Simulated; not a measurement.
Values are calculated unless marked as measured or tabulated.
Minus the highest occupied eigenvalue as an estimate of the ionisation energy, Ta60+ to Ta72+. The LB94 potential has the -1/r tail that LDA and GGA lack but no energy functional. Code: a radial shooting solver on a logarithmic mesh with Libxc functionals. Model: scalar-relativistic Kohn-Sham, LB94 model potential, spin-polarised, spherical densities, finite nucleus; open shells are filled with parallel spins first (spin-orbit coupling, left out, can overturn this in heavy ions); Fermi nuclear charge, rms radius 5.3507 fm.

species  configuration     HOMO  -e(HOMO) (eV)  <r> (bohr)  IE, NIST (eV)    kind
Ta60+     [Ne] 3s2 3p1    3p up         6266.3       0.183           6502  theory
Ta61+         [Ne] 3s2       3s         6800.1       0.186           6769  theory
Ta62+         [Ne] 3s1    3s up         6930.3       0.186           6900  theory
Ta63+             [Ne]       2p        15483.0      0.0692          15137  theory
Ta64+     [He] 2s2 2p5  2p down        15812.9      0.0688          15461  theory
Ta65+     [He] 2s2 2p4  2p down        16140.8      0.0683          15820  theory
Ta66+     [He] 2s2 2p3    2p up        16550.6      0.0679          16150  theory
Ta67+     [He] 2s2 2p2    2p up        16890.2      0.0674          17840  theory
Ta68+     [He] 2s2 2p1    2p up        17227.7      0.0670          18250  theory
Ta69+         [He] 2s2       2s        18790.3      0.0756          18760  theory
Ta70+         [He] 2s1    2s up        19116.2      0.0753        19088.5  theory
Ta71+             [He]       1s          76955      0.0186        76852.0  theory
Ta72+              1s1    1s up          78345      0.0185        78394.6  theory

Reference values: NIST Atomic Spectra Database (exp. = measured, semi-emp. = semi-empirical, theory = theoretical value adopted there). Open shells are spherical and high-spin; term and fine-structure splittings are not resolved. Spin-orbit splitting is averaged out at the scalar-relativistic level.

Run times: 13 timed runs behind this took 0.02 to 0.08 s of wall time each (median 0.06 s), on one thread (processor not recorded).
